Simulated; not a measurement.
The numbers below are computed, except where a source is named.
The thallium ion Tl2+, 79 electrons, occupied as [Xe] 4f14 5d10 6s1.

Code: a radial shooting solver on a logarithmic mesh with Libxc functionals. Model: scalar-relativistic Kohn-Sham, PBE, spin-polarised, spherical densities, finite nucleus; open shells are filled with parallel spins first (spin-orbit coupling, left out, can overturn this in heavy ions); Fermi nuclear charge, rms radius 5.4759 fm.

Energy parts (Ry):
| part | energy |
|---|---|
| total | -40479.4968 |
| kinetic | 45563.7730 |
| electron-nucleus | -100823.5810 |
| Hartree | 15535.8894 |
| exchange-correlation | -755.5781 |

Orbitals (lengths in bohr, moments of r in powers of bohr; r(max) is where P^2 peaks; r(90%) holds 90 % of the orbital's charge):
orbital  occ.  eigenvalue (Ry)  r(90%)      <r^2>       <r^4>   r(max)
1s up       1        -6291.388  0.0299  0.0003690   3.759e-07  0.01003
1s down     1        -6291.386  0.0299  0.0003690   3.759e-07  0.01003
2s up       1        -1121.345   0.107   0.005606  0.00005452  0.05815
2s down     1        -1121.345   0.107   0.005606  0.00005452  0.05815
2p up       3        -965.0133   0.102   0.004755  0.00004488  0.04833
2p down     3        -965.0126   0.102   0.004755  0.00004488  0.04833
3s up       1        -268.6637   0.260    0.03608    0.001960   0.1639
3s down     1        -268.6627   0.260    0.03608    0.001960   0.1639
3p up       3        -223.6418   0.268    0.03727    0.002176   0.1638
3p down     3        -223.6408   0.268    0.03727    0.002176   0.1638
3d up       5        -176.8964   0.252    0.03088    0.001671   0.1334
3d down     5        -176.8956   0.252    0.03088    0.001671   0.1334
4s up       1        -60.98192   0.561     0.1731     0.04318   0.3689
4s down     1        -60.98035   0.561     0.1731     0.04317   0.3689
4p up       3        -46.21700   0.605     0.1981     0.05790   0.3890
4p down     3        -46.21518   0.605     0.1981     0.05789   0.3890
4d up       5        -28.88005   0.655     0.2232     0.07861   0.3954
4d down     5        -28.87788   0.655     0.2232     0.07860   0.3954
4f up       7         -9.69658   0.745     0.2629      0.1373   0.3580
4f down     7         -9.69416   0.745     0.2628      0.1372   0.3580
5s up       1        -10.93615    1.25     0.8633       1.077   0.8080
5s down     1        -10.93269    1.25     0.8626       1.074   0.8081
5p up       3         -6.91157    1.46      1.147       1.972   0.9047
5p down     3         -6.90527    1.45      1.143       1.954   0.9047
5d up       5         -2.44900    2.08      2.176       8.210    1.115
5d down     5         -2.42269    2.06      2.140       7.919    1.112
6s up       1         -1.89560    3.28      5.788       49.86    1.999
6s down     0         -1.82790    3.29      5.800       50.18    1.994

The highest occupied level is 6s up at -25.791 eV. The electron density at the nucleus is 2.72e+06 e/bohr^3 (large components only).

Run time: the run behind this needed 0.27 s on one thread (processor not recorded).
